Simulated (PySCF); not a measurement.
This PySCF input asks for the NMR shieldings of `F/C=C1\C[Si@H]1C(F)(F)Br`, C₄H₄BrF₃Si; the geometry comes from GFN2-xTB.

```python
import basis_set_exchange as bse
import numpy as np
from pyscf import gto, dft
from pyscf.prop import nmr

atoms = """
F     2.986132    1.400350   -0.153914
C     2.087000    0.586274   -0.737660
C     1.081379    0.065720   -0.074413
C     0.557497    0.082709    1.350853
Si   -0.400231   -1.020262    0.146925
C    -2.043650   -0.237108   -0.531894
F    -3.122477   -0.676894    0.147503
F    -2.263495   -0.580198   -1.818085
Br   -2.052032    1.733605   -0.440571
H     2.305554    0.437551   -1.785569
H     0.156410    1.029005    1.695135
H     1.211050   -0.358029    2.091656
H    -0.507527   -2.462236    0.092307
"""
names = dict.fromkeys(["F", "C", "Si", "Br", "H"], "pcSseg-1")
basis = {el: gto.basis.parse(bse.get_basis(n, elements=[el], fmt="nwchem")) for el, n in names.items()}
mol = gto.M(atom=atoms, basis=basis, charge=0, verbose=0)
mf = dft.RKS(mol, xc="PBE0")
mf.grids.level = 2
mf.grids.alignment = dft.numint.BLKSIZE   # the property module wants whole blocks of grid points
mf.conv_tol = 1e-9
mf.kernel()

calc = nmr.RKS(mf)   # GIAO
C = mf.mo_coeff
Co = C[:, mf.mo_occ > 0]
resp = mf.gen_response(singlet=True, hermi=2)
def vind(x):   # induced exchange potential for any number of trial vectors
    d = np.einsum("pi,xij,qj->xpq", C, 2 * x.reshape(-1, C.shape[1], Co.shape[1]), Co, optimize=True)
    return np.einsum("xpq,pi,qj->xij", resp(d - d.transpose(0, 2, 1)), C, Co, optimize=True).ravel()
mo1, _ = nmr.rhf.solve_mo1(calc, with_cphf=vind)
sigma = calc.kernel(mo1)
for i, s in enumerate(sigma):   # ppm
    print("%2d %-2s %9.2f" % (i, mol.atom_pure_symbol(i), np.trace(s) / 3))
```

Problem. What does it print?

Solution. 
```
 0 F     246.86
 1 C      24.22
 2 C      81.52
 3 C     178.93
 4 Si    452.14
 5 C      33.10
 6 F     221.38
 7 F     220.31
 8 Br   1735.69
 9 H      24.19
10 H      29.54
11 H      30.01
12 H      27.36
```

These numbers come from an equivalent density-fitted implementation of the same equations, which agrees with the script to about 0.01 ppm for H and up to a few tenths of a ppm for heavy atoms, so last digits may differ.

Relativistic effects, spin–orbit coupling among them, are left out; they matter for Br and for the light atoms bonded to it.

Size and cost of the density-fitted run: 204 basis functions, 70 s wall time on 1 thread of an Arm Neoverse N1, shared host; peak memory 1 GiB.
